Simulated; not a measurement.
C$_{3}$H$_{9}$BO, SMILES `CB(C)CO`. The species carries charge 0 and has multiplicity 1.

```json
{"atom": "C1", "x (Å)": "-0.795", "y (Å)": "0.907", "z (Å)": "-0.938"}
{"atom": "B2", "x (Å)": "-0.138", "y (Å)": "-0.146", "z (Å)": "0.020"}
{"atom": "C3", "x (Å)": "-0.809", "y (Å)": "-1.535", "z (Å)": "0.287"}
{"atom": "C4", "x (Å)": "1.228", "y (Å)": "0.172", "z (Å)": "0.717"}
{"atom": "O5", "x (Å)": "1.808", "y (Å)": "1.453", "z (Å)": "0.546"}
{"atom": "H6", "x (Å)": "-0.149", "y (Å)": "1.058", "z (Å)": "-1.815"}
{"atom": "H7", "x (Å)": "-1.783", "y (Å)": "0.632", "z (Å)": "-1.310"}
{"atom": "H8", "x (Å)": "-0.864", "y (Å)": "1.890", "z (Å)": "-0.456"}
{"atom": "H9", "x (Å)": "-0.226", "y (Å)": "-2.222", "z (Å)": "0.905"}
{"atom": "H10", "x (Å)": "-1.056", "y (Å)": "-2.036", "z (Å)": "-0.656"}
{"atom": "H11", "x (Å)": "-1.775", "y (Å)": "-1.371", "z (Å)": "0.783"}
{"atom": "H12", "x (Å)": "1.940", "y (Å)": "-0.619", "z (Å)": "0.413"}
{"atom": "H13", "x (Å)": "1.105", "y (Å)": "0.011", "z (Å)": "1.798"}
{"atom": "H14", "x (Å)": "1.515", "y (Å)": "1.806", "z (Å)": "-0.297"}
```

Question: Give the diagnostics of a CCSD(T)/def2-TZVPP run (frozen core). (An estimate is asked.)

Answer: Computed: T1 = 0.0103, largest single amplitude 0.017, largest double 0.013, (T) share of the correlation energy 3.6 %, 9 CCSD cycles. The RHF solution is stable towards an unrestricted one. T1 lies under the customary mark of 0.02 for closed shells.
